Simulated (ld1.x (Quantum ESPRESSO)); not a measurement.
Cu: RRKJ pseudisation with BP86, scalar-relativistic reference atom.

| Item | Value |
| --- | --- |
| Element | copper |
| Generator | ld1.x (Quantum ESPRESSO) 7.5 |
| Type | norm-conserving RRKJ (Kleinman–Bylander form) |
| Functional | BP86 |
| Relativity | scalar-relativistic |
| Frozen core | [Ne] |
| Valence charge | 19 |
| Reference configuration | 3s2 3p6 3d9 4s0 4p0 (charge +2) |
| Partial waves | 3s (bound): rc 0.65 bohr; 3p (bound): rc 1.00 bohr; 3d (bound): rc 1.45 bohr |
| Local potential | all-electron potential smoothed inside 0.85 bohr (lloc = -2) |
| Core correction | Bessel-smoothed model core, default radius (core density twice the valence density) |
| rho0 | 0.005 |

All-electron outer shells of the reference configuration (BP86, scalar-relativistic, ld1.x):

```json
{"shell": "2p", "level (eV)": "-943.04", "outermost node (bohr)": "–", "outermost maximum (bohr)": "0.16"}
{"shell": "3s", "level (eV)": "-140.33", "outermost node (bohr)": "0.29", "outermost maximum (bohr)": "0.61"}
{"shell": "3p", "level (eV)": "-97.67", "outermost node (bohr)": "0.26", "outermost maximum (bohr)": "0.62"}
{"shell": "3d", "level (eV)": "-29.71", "outermost node (bohr)": "–", "outermost maximum (bohr)": "0.60"}
{"shell": "4s", "level (eV)": "-22.19", "outermost node (bohr)": "0.87", "outermost maximum (bohr)": "1.93"}
{"shell": "4p", "level (eV)": "-15.06", "outermost node (bohr)": "0.94", "outermost maximum (bohr)": "2.33"}
```

Does the generator finish with these settings?

Yes, a potential is produced.

Estimate the cutoffs (Ry, on a coarse ladder) from which the occupation-weighted sum of valence levels, in a spherical-Bessel basis at the reference potential, stays within 10 and 1 mRy of its value at 400 Ry.

300 Ry and over 300 Ry.

Does the potential have ghost states?

No extra level below or beside the all-electron valence levels (s, p, d, f tested).

Which valence shell sets the plane-wave cutoff?

3s: its level needs over 300 Ry to come within 1 mRy, against 90 Ry for 3p.

Its largest configuration-test error is +48 meV (3s2 3p6 3d8 4s0 4p0). 5 of 7 tests not solved or not reliable. Not counted: 3s2 3p6 3d10 4s1 4p0 (solver errors, printed error -4951 eV); 3s2 3p6 3d9 4s1 4p1 (solver errors, printed error -9.8 eV); 3s2 3p5 3d10 4s1 4p0 (solver errors, printed error -4.5 eV); 2 more.

Time and hardware: the calculation behind this took 2 s on one thread (processor not recorded).
